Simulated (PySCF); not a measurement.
Problem. What does the GFN2-xTB structure of InChI=1S/C5H8O2/c1-3-5(6)7-4-2/h3H,1,4H2,2H3 look like in three dimensions?

Solution. 
Z-matrix in Å and degrees, rows numbered from 1:
```
C 
C   1  1.3245
C   2  1.4795  1  121.25
O   3  1.2063  2  125.61  1    -0.09
O   3  1.3386  2  110.68  1   179.91
C   5  1.4271  3  116.58  2  -179.96
C   6  1.5169  5  108.30  3  -179.98
H   1  1.0766  2  122.41  3  -180.00
H   1  1.0780  2  120.00  3     0.02
H   2  1.0794  1  123.28  3   179.99
H   6  1.0961  5  108.83  3   -58.62
H   6  1.0961  5  108.81  3    58.71
H   7  1.0859  6  109.69  5  -179.83
H   7  1.0866  6  110.09  5   -59.70
H   7  1.0867  6  110.13  5    59.97
```

The 3 C–O bonds span 1.206 Å (C3=O4, drawn double) to 1.427 Å (O5–C6, drawn single), a spread of 0.221 Å. The 3 C–C bonds span 1.325 Å (C1=C2, drawn double) to 1.517 Å (C6–C7, drawn single), a spread of 0.192 Å. The 7 heavy atoms lie in one plane (0.001 Å rms). O5 (ester single-bonded oxygen) is bent (angle 116.6°).

Computed geometry: GFN2-xTB, gas phase.

Point group: Cs (every atom within 0.08 Å of its image). No GFN2-xTB frequencies stand behind this structure, so it isn't proved a minimum. The numbers are those of one conformer (C1–C2–C3–O4 0°, C2–C3–O5–C6 180°, C3–O5–C6–C7 180°).

The B3LYP/pcJ-1 indirect spin-spin coupling run behind this (15 atoms in its input) took 43 s of wall time on one thread (processor not recorded).
